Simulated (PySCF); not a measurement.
CH₆F₂OSi₂ (SMILES C[Si](F)(F)O[SiH3]), singlet, at a GFN2-xTB geometry; PySCF with PBE0/6-31G, IEF-PCM(dimethylsulfoxide).

PySCF was given this input:
```python
from pyscf import gto, scf, dft, solvent

mol = gto.M(
    atom='''
C     1.81815539   -1.52271211    0.43438274
Si    0.70852302   -0.01693817    0.31366907
F     1.41452284    1.21628932   -0.42105471
F     0.37555298    0.62081853    1.74284065
O    -0.65942314   -0.33761881   -0.44025391
Si   -2.16053365    0.04847183   -0.96228982
H     1.34471332   -2.32052755    0.99836799
H     2.74838559   -1.26997038    0.93444598
H     2.06525526   -1.91427978   -0.54758050
H    -3.02613060    0.05779392    0.21394556
H    -2.09940068    1.35377981   -1.61288779
H    -2.44890336   -1.04501474   -1.88593943
''',
    basis='6-31g',
    verbose=4,
)

mf = dft.RKS(mol)
mf.xc = 'pbe0'
mf = mf.PCM()
mf.with_solvent.method = 'IEF-PCM'
mf.with_solvent.eps = 46.826
mf.kernel()
mf.analyze()
```

Q: What does PySCF print? Leave out banner, timings and long lists.

A: 
```
PySCF version 2.14.0

[INPUT] verbose = 4
[INPUT] num. atoms = 12
[INPUT] num. electrons = 66
[INPUT] charge = 0
[INPUT] spin (= nelec alpha-beta = 2S) = 0
[INPUT] symmetry False subgroup None
[INPUT] Mole.unit = angstrom
[INPUT] Symbol           X                Y                Z      unit          X                Y                Z       unit  Magmom
[INPUT]  1 C      1.818155390000  -1.522712110000   0.434382740000 AA    3.435815739002  -2.877508854459   0.820864411838 Bohr   0.0
[INPUT]  2 Si     0.708523020000  -0.016938170000   0.313669070000 AA    1.338914460750  -0.032008502351   0.592748636047 Bohr   0.0
[INPUT]  3 F      1.414522840000   1.216289320000  -0.421054710000 AA    2.673060764542   2.298453703033  -0.795678085358 Bohr   0.0
[INPUT]  4 F      0.375552980000   0.620818530000   1.742840650000 AA    0.709692277464   1.173176994755   3.293491507259 Bohr   0.0
[INPUT]  5 O     -0.659423140000  -0.337618810000  -0.440253910000 AA   -1.246129134801  -0.638007085402  -0.831959315169 Bohr   0.0
[INPUT]  6 Si    -2.160533650000   0.048471830000  -0.962289820000 AA   -4.082816881407   0.091598483456  -1.818464212257 Bohr   0.0
[INPUT]  7 H      1.344713320000  -2.320527550000   0.998367990000 AA    2.541139890855  -4.385161534008   1.886642072633 Bohr   0.0
[INPUT]  8 H      2.748385590000  -1.269970380000   0.934445980000 AA    5.193696049801  -2.399896204510   1.765846980401 Bohr   0.0
[INPUT]  9 H      2.065255260000  -1.914279780000  -0.547580500000 AA    3.902766818717  -3.617464509993  -1.034777176152 Bohr   0.0
[INPUT] 10 H     -3.026130600000   0.057793920000   0.213945560000 AA   -5.718558051166   0.109214680465   0.404298513967 Bohr   0.0
[INPUT] 11 H     -2.099400680000   1.353779810000  -1.612887790000 AA   -3.967292310926   2.558273073866  -3.047916192755 Bohr   0.0
[INPUT] 12 H     -2.448903360000  -1.045014740000  -1.885939430000 AA   -4.627756655927  -1.974791654734  -3.563909010218 Bohr   0.0

nuclear repulsion = 405.73347381562
number of shells = 46
number of NR pGTOs = 204
number of NR cGTOs = 74
basis = 6-31g
ecp = {}

******** <class 'pyscf.solvent._attach_solvent.PCMRKS'> ********
method = PCMRKS
initial guess = minao
damping factor = 0
level_shift factor = 0
DIIS = <class 'pyscf.scf.diis.CDIIS'>
diis_start_cycle = 1
diis_space = 8
diis_damp = 0
SCF conv_tol = 1e-09
SCF conv_tol_grad = None
SCF max_cycles = 50
direct_scf = True
direct_scf_tol = 1e-13
XC library pyscf.dft.libxc version 7.1.2
    S. Lehtola, C. Steigemann, M. J. T. Oliveira, and M. A. L. Marques,  SoftwareX 7, 1–5 (2018)
XC functionals = pbe0
    C. Adamo and V. Barone,  J. Chem. Phys. 110, 6158 (1999)
    M. Ernzerhof and G. E. Scuseria,  J. Chem. Phys. 110, 5029 (1999)
radial grids:
    Treutler-Ahlrichs [JCP 102, 346 (1995); DOI:10.1063/1.469408] (M4) radial grids

becke partition: Becke, JCP 88, 2547 (1988); DOI:10.1063/1.454033
pruning grids: <function nwchem_prune>
grids dens level: 3
symmetrized grids: False
atomic radii adjust function: <function treutler_atomic_radii_adjust>
small_rho_cutoff = 0
******** <class 'pyscf.solvent.pcm.PCM'> (In testing) ********

WARN: PCM is an experimental feature. It is still in testing.
Features and APIs may be changed in the future.

lebedev_order = 29 (302 grids per sphere)
eps = 46.826
frozen = False
Set gradient conv threshold to 3.16228e-05
Initial guess from minao.
tot grids = 153936
PCM E_diel = -0.000506485766165516
Solvent Energy = -0.000506485766165516
init E= -895.601467437168
  HOMO = -0.354094085718007  LUMO = -0.0308142863504646  gap/eV = 8.79689
PCM E_diel = -0.0129584491601588
Solvent Energy = -0.0129584491601588
cycle= 1 E= -894.854932131627  delta_E= 0.747  |g|= 1.01  |ddm|= 3.11
  HOMO = -0.218047639519683  LUMO = 0.026446470786452  gap/eV = 6.65302
PCM E_diel = -0.00544112446399036
Solvent Energy = -0.00544112446399036
cycle= 2 E= -894.700352909453  delta_E= 0.155  |g|= 1.39  |ddm|= 1.86
  HOMO = -0.344020438339241  LUMO = 0.0061968032602433  gap/eV = 9.52990
PCM E_diel = -0.0093212718886295
Solvent Energy = -0.0093212718886295
cycle= 3 E= -895.039875442961  delta_E= -0.34  |g|= 0.123  |ddm|= 1.09
  HOMO = -0.332790691284299  LUMO = 0.0119007742938648  gap/eV = 9.37953
PCM E_diel = -0.00937698687397033
Solvent Energy = -0.00937698687397033
cycle= 4 E= -895.042936539009  delta_E= -0.00306  |g|= 0.0381  |ddm|= 0.129
  HOMO = -0.333301879556752  LUMO = 0.0130721980567654  gap/eV = 9.42532
PCM E_diel = -0.00920235012746609
Solvent Energy = -0.00920235012746609
cycle= 5 E= -895.043168564813  delta_E= -0.000232  |g|= 0.00935  |ddm|= 0.0289
  HOMO = -0.333215805708916  LUMO = 0.0129839603020074  gap/eV = 9.42058
PCM E_diel = -0.00924738334517747
Solvent Energy = -0.00924738334517747
cycle= 6 E= -895.043187081386  delta_E= -1.85e-05  |g|= 0.00241  |ddm|= 0.00927
  HOMO = -0.333470236400207  LUMO = 0.012832128767982  gap/eV = 9.42337
PCM E_diel = -0.00924332680578298
Solvent Energy = -0.00924332680578298
cycle= 7 E= -895.04318852711  delta_E= -1.45e-06  |g|= 0.000125  |ddm|= 0.00258
  HOMO = -0.333470217896558  LUMO = 0.0128474270026016  gap/eV = 9.42378
PCM E_diel = -0.00924314075156755
Solvent Energy = -0.00924314075156755
cycle= 8 E= -895.043188532688  delta_E= -5.58e-09  |g|= 2.61e-05  |ddm|= 0.000251
  HOMO = -0.333472398057535  LUMO = 0.0128441266244526  gap/eV = 9.42375
PCM E_diel = -0.00924304688413817
Solvent Energy = -0.00924304688413817
cycle= 9 E= -895.043188532903  delta_E= -2.16e-10  |g|= 6.52e-06  |ddm|= 5.19e-05
  HOMO = -0.333471045010091  LUMO = 0.0128449578600591  gap/eV = 9.42374
PCM E_diel = -0.00924305118353649
Solvent Energy = -0.00924305118353649
Extra cycle  E= -895.043188532906  delta_E= -2.5e-12  |g|= 8.18e-06  |ddm|= 1.6e-05
converged SCF energy = -895.043188532906
**** SCF Summaries ****
Total Energy =                        -895.043188532905788
Nuclear Repulsion Energy =             405.733473815620073
One-electron Energy =                -2047.236086757189696
Two-electron Energy =                  746.468667459847552
Two-electron Coulomb Energy =          825.204103338621849
DFT Exchange-Correlation Energy =      -78.735435878774325
HOMO-LUMO gap [eV] =                     9.423738439003085
**** MO energy ****
MO #1   energy= -66.392051951153   occ= 2
MO #2   energy= -66.2886191045887  occ= 2
MO #3   energy= -24.7778549205153  occ= 2
MO #4   energy= -24.7774037208631  occ= 2
MO #5   energy= -19.2309136332706  occ= 2
MO #6   energy= -10.2272201925652  occ= 2
MO #7   energy= -5.46900646522951  occ= 2
MO #8   energy= -5.37825252354471  occ= 2
MO #9   energy= -3.80436297795866  occ= 2
MO #10  energy= -3.80361796606521  occ= 2
MO #11  energy= -3.79962079210995  occ= 2
MO #12  energy= -3.7135561325498   occ= 2
MO #13  energy= -3.7096142823303   occ= 2
MO #14  energy= -3.70954991366495  occ= 2
MO #15  energy= -1.24898224685819  occ= 2
MO #16  energy= -1.22218676431638  occ= 2
MO #17  energy= -1.04552617182764  occ= 2
MO #18  energy= -0.742021140748409 occ= 2
MO #19  energy= -0.63694773751224  occ= 2
MO #20  energy= -0.56036627548503  occ= 2
MO #21  energy= -0.5099603874468   occ= 2
MO #22  energy= -0.495402697361291 occ= 2
MO #23  energy= -0.487859422081088 occ= 2
MO #24  energy= -0.452110219455558 occ= 2
MO #25  energy= -0.445261697932528 occ= 2
MO #26  energy= -0.436006622351059 occ= 2
MO #27  energy= -0.430956704461472 occ= 2
MO #28  energy= -0.417760749461913 occ= 2
MO #29  energy= -0.413180227858202 occ= 2
MO #30  energy= -0.41280192885968  occ= 2
MO #31  energy= -0.369968870410981 occ= 2
MO #32  energy= -0.336286453609467 occ= 2
MO #33  energy= -0.333471045010091 occ= 2
MO #34  energy= 0.0128449578600591 occ= 0
MO #35  energy= 0.0744189120023484 occ= 0
MO #36  energy= 0.0821540812892234 occ= 0
MO #37  energy= 0.0990410631118261 occ= 0
MO #38  energy= 0.108640973790346  occ= 0
MO #39  energy= 0.115298558859444  occ= 0
MO #40  energy= 0.138042503907869  occ= 0
MO #41  energy= 0.143480840106454  occ= 0
 ** Mulliken pop on meta-lowdin orthogonal AOs  **
 ** Mulliken pop  **
 ** Mulliken atomic charges  **
charge of    0C =     -0.60963
charge of    1Si =      1.44013
charge of    2F =     -0.48183
charge of    3F =     -0.48162
charge of    4O =     -0.79836
charge of    5Si =      0.63712
charge of    6H =      0.16082
charge of    7H =      0.15597
charge of    8H =      0.16086
charge of    9H =     -0.06203
charge of   10H =     -0.06250
charge of   11H =     -0.05893
Dipole moment(X, Y, Z, Debye): -0.98384, -2.72124, -1.04071
```
